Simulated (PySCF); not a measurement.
# Correlation energy of Po⁷¹⁺ (polonium, charge +71)

[Ne] 3s2 3p1, 2P determinant. Calculation: PySCF 2.14, in an even-tempered Gaussian basis (16 s from 22 bohr⁻², ratio 2.5; 10 p from 29 bohr⁻², ratio 2.5; 4 d from 110 bohr⁻², ratio 2.7; 4 f from 160 bohr⁻², ratio 2.7); the non-relativistic Hamiltonian (point nucleus). Frozen: 1s2; 11 electrons correlated; the 17 highest virtual orbitals of each spin left out.

| level | correlation energy (mhartree) |
| --- | --- |
| CCSD | -602.22 |
| (T) | -1.64 |
| CCSD(T) | -603.86 |

Diagnostics: T1 = 0.00066, D1 = 0.0028, largest double amplitude 0.084.

Task: Is a single reference adequate?

Result: Mostly. T1 lies below 0.03, but a double amplitude of this size points to a near-degeneracy that CCSD handles and MP2 describes poorly.

At this charge a non-relativistic calculation is a model, useful for the Z dependence of the correlation energy.
